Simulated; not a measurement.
Values are calculated unless marked as measured or tabulated.
Tl+, 80 electrons, occupied as [Hg].

Level of theory: scalar-relativistic Kohn-Sham, LDA (Slater exchange, Perdew-Zunger correlation), spin-polarised, spherical densities, point nucleus (a radial shooting solver on a logarithmic mesh with Libxc functionals).

Energy parts (eV):
part                       energy
total                  -550616.45
kinetic                 620237.44
electron-nucleus      -1373060.30
Hartree                 212198.63
exchange-correlation     -9992.22

Orbitals (lengths in bohr, moments of r in powers of bohr; r(90%) holds 90 % of the orbital's charge):
[
 {"orbital": "1s", "occ.": "2", "eigenvalue (eV)": "-85578.37", "r(90%)": "0.0299"},
 {"orbital": "2s", "occ.": "2", "eigenvalue (eV)": "-15244.39", "r(90%)": "0.107"},
 {"orbital": "2p", "occ.": "6", "eigenvalue (eV)": "-13115.61", "r(90%)": "0.102"},
 {"orbital": "3s", "occ.": "2", "eigenvalue (eV)": "-3643.969", "r(90%)": "0.261"},
 {"orbital": "3p", "occ.": "6", "eigenvalue (eV)": "-3031.476", "r(90%)": "0.268"},
 {"orbital": "3d", "occ.": "10", "eigenvalue (eV)": "-2396.430", "r(90%)": "0.252"},
 {"orbital": "4s", "occ.": "2", "eigenvalue (eV)": "-818.2934", "r(90%)": "0.562"},
 {"orbital": "4p", "occ.": "6", "eigenvalue (eV)": "-617.5032", "r(90%)": "0.606"},
 {"orbital": "4d", "occ.": "10", "eigenvalue (eV)": "-382.2778", "r(90%)": "0.656"},
 {"orbital": "4f", "occ.": "14", "eigenvalue (eV)": "-121.7855", "r(90%)": "0.745"},
 {"orbital": "5s", "occ.": "2", "eigenvalue (eV)": "-138.6772", "r(90%)": "1.25"},
 {"orbital": "5p", "occ.": "6", "eigenvalue (eV)": "-83.6431", "r(90%)": "1.46"},
 {"orbital": "5d", "occ.": "10", "eigenvalue (eV)": "-22.9768", "r(90%)": "2.13"},
 {"orbital": "6s", "occ.": "2", "eigenvalue (eV)": "-16.6917", "r(90%)": "3.48"}
]

The highest occupied level is 6s at -16.692 eV. For comparison, the ionisation energy in NIST's Atomic Spectra Database is 20.428 eV (measured). In exact Kohn-Sham theory the highest level is minus the ionisation energy, but local and semilocal functionals leave it too shallow, through self-interaction and a potential that decays too fast; potentials with the right tail come closer.

Beside tabulated values, note that scalar-relativistic runs lack spin-orbit coupling.

Time and hardware: the run behind this took 0.29 s of wall time on one thread (processor not recorded).
